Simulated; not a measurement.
Hf(C5H4Me)Me3 (C₉H₁₆Hf). Charge 0, multiplicity 1. Geometry r2SCAN-D4/def2-SVP, basis def2-TZVP.

```
run  HOMO (eV)  LUMO (eV)
  A      -5.94      -1.25
  B      -9.51       1.63
  C      -5.71      -1.47
  D      -6.88      -0.57
```

In the def2 sets Hf takes a core potential; there is no spin–orbit coupling. LC-ωPBE has ω = 0.4 bohr⁻¹. Single mean-field runs in def2-TZVP are fitted with def2-universal-jkfit.

Problem. The runs used LC-ωPBE, PBE, PBE0, r2SCAN. Estimate which is which.

Solution. A r2SCAN (0 % exact exchange); B LC-ωPBE (range-separated); C PBE (0 % exact exchange); D PBE0 (25 % exact exchange). Exact exchange lowers occupied and raises empty levels; among semilocal functionals meta-GGAs tend to open the gap a little, and such runs are hard to tell apart. The gap grows from 4.24 eV (PBE) to 11.14 eV (LC-ωPBE).

Cost: 4 timed runs behind this (inputs of 26 atoms) needed 9 to 13 s of wall time each, on one NVIDIA H100 GPU, with 2 threads of AMD EPYC 7R13. The hosts and some GPUs were shared, and the program was a development build.
